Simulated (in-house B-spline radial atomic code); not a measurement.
TDHF excitations of Ac IV (Ac3+)

Method: TDHF. Computed with a B-spline radial code for spherical atoms: linear response of the closed shell [Xe] 4f14 5d10 6s2 6p6 with bare exchange (time-dependent Hartree-Fock); scalar-relativistic (spin-free one-electron X2C), finite nucleus, no spin-orbit coupling, no double excitations, S, P, D and F terms only; shells from n = 4 respond. Only terms of natural parity with L up to 3 were computed.

Spin-orbit coupling is strong here, so these LS terms don't match observed levels.

Command:
```bash
python run_td.py task.json out
```
Settings (radii: box in bohr, nucleus in fm):
```
Z                        89
electrons                86
configuration            [Xe] 4f14 5d10 6s2 6p6
hamiltonian              x2c
method                   hf
box_radius               6.5
wall_radius              6.5
rms_radius               5.66974
intervals                66
```

Cost of the run: 3.3 s on 1 thread of Intel(R) Xeon(R) Platinum 8559C (Emerald Rapids) (shared host).

Confined states, up to the first strongly mixed one, which can leave gaps near the end. Labels give the largest channel, * marks a mixed state, and oscillator strengths are full-response dipole values. Energies in eV:

```csv
state,full response,Tamm-Dancoff,oscillator strength
6p → 6d 3P,?,?,-
6p → 6d 3F,19.809,20.044,-
6p → 5f 3D,20.680,20.750,-
6p → 6d 1F,21.494,21.550,-
6p → 7s 3P,22.337,22.356,-
6p → 7s 1P,22.813,22.841,0.452
6p → 5f 1D,24.305,24.575,-
6p → 6d 1P,24.780,25.446,6.22
6p → 7p 3S,26.989,27.029,-
6p → 7p 3D,?,?,-
6p → 7p 1D,28.569,28.588,-
6p → 7p 1S,29.812,29.993,-
6p → 6f 3D,36.55,36.56,-
6p → 6f 1D,36.89,36.89,-
6p → 7d 3P,36.92,36.94,-
6p → 7d 3F,37.20,37.26,-
```

**Question.** Where does 6p → 6d 3P lie?

**Answer.** At 19.275 eV in full response, 19.371 eV in Tamm-Dancoff.

**Question.** Where does 6p → 7p 3D lie?

**Answer.** At 28.128 eV in full response, 28.154 eV in Tamm-Dancoff.

**Question.** How large is the singlet-triplet splitting of 6p → 6d (F terms) in Tamm-Dancoff?

**Answer.** 1.51 eV, from the unrounded values.

**Question.** What polarisabilities and dispersion coefficient does the method give?

**Answer.** Dipole 9.791 bohr³, quadrupole 40.33 bohr⁵, C6 77.61 hartree·bohr⁶ for two such species.
